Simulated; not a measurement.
The numbers below are computed, except where a source is named.
Lr90+, 13 electrons, occupied as [Ne] 3s2 3p1. Code: a radial shooting solver on a logarithmic mesh with Libxc functionals. Model: scalar-relativistic Kohn-Sham, SCAN, spin-polarised, spherical densities, finite nucleus; open shells are filled with parallel spins first (spin-orbit coupling, left out, can overturn this in heavy ions); meta-GGA in the generalised Kohn-Sham scheme; Fermi nuclear charge, rms radius 5.95 fm (estimated from 0.836 A^(1/3) + 0.57 fm). Some entries of the table are withheld. Estimate them.

| orbital | occ. | eigenvalue (Ry) | r(max) (bohr) |
|---|---|---|---|
| 1s up | 1 | -12016.80 | 0.006488 |
| 1s down | 1 | -12016.26 | 0.006488 |
| 2s up | 1 | -2890.417 | 0.03993 |
| 2s down | 1 | -2890.026 | 0.03994 |
| 2p up | 3 | -2430.041 | 0.03536 |
| 2p down | 3 | -2429.466 | 0.03537 |
| 3s up | 1 | -1165.254 | (1) |
| 3s down | 1 | -1162.880 | (2) |
| 3p up | 1 | -1033.217 | 0.1140 |

Answer. 
(1) 3s up r(max) (bohr): 0.1102
(2) 3s down r(max) (bohr): 0.1103

Time and hardware: the run behind this needed 0.24 s of wall time on one thread (processor not recorded).
